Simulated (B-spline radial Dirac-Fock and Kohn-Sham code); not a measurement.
**Subshell cross sections of Hs⁺, photon energy Mg Kα (1253.6 eV)**

System: hassium as Hs⁺, configuration [Rn] 5f14 6d5 7s2 (predicted ground configuration).

Calculated with a B-spline atomic structure program, using a relativistic central-field model (Hartree-Slater potential of the initial state, Latter tail, multipole expansion of the photon field, Dirac-Fock thresholds). The asymmetry parameter β is from the dipole term alone. Kinetic energies are from the vacuum level. Open shells are spread statistically over j, without multiplet splitting.

The last column is dσ/dΩ = σ/(4π) · [1 − (β/2) P₂(cos θ)] at θ = 0° from the beam of unpolarised light.

```tsv
subshell	electrons	binding (eV)	kinetic (eV)	σ (kb)	β	dσ/dΩ (kb/sr)
N6 (4f5/2)	6	881.3	372.3	964	0.39	61.7
N7 (4f7/2)	8	853.2	400.4	1250	0.44	77.9
O1 (5s)	2	679.5	574.1	15.2	0.38	0.974
O2 (5p1/2)	2	576.5	677.1	9.29	0.05	0.721
O3 (5p3/2)	4	414.4	839.2	62.4	0.59	3.51
O4 (5d3/2)	4	263.2	990.4	65.4	0.40	4.17
O5 (5d5/2)	6	239.4	1014.2	104	0.97	4.30
O6 (5f5/2)	6	62.11	1191.5	112	0.90	4.92
O7 (5f7/2)	8	57.71	1195.9	143	0.95	6.01
P1 (6s)	2	126.7	1126.9	4.16	0.70	0.215
P2 (6p1/2)	2	89.91	1163.7	2.38	0.41	0.150
P3 (6p3/2)	4	58.27	1195.3	11.9	0.81	0.563
P4 (6d3/2)	2	18.94	1234.7	3.60	0.58	0.204
P5 (6d5/2)	3	17.08	1236.5	5.27	1.11	0.186
Q1 (7s)	2	17.54	1236.1	0.612	0.78	0.0297
```

Branching ratios of the spin-orbit partners (statistical value in brackets): 4f 1.30 (1.33), 5p 6.72 (2.00), 5d 1.60 (1.50), 5f 1.28 (1.33), 6p 4.99 (2.00), 6d 1.46 (1.50).
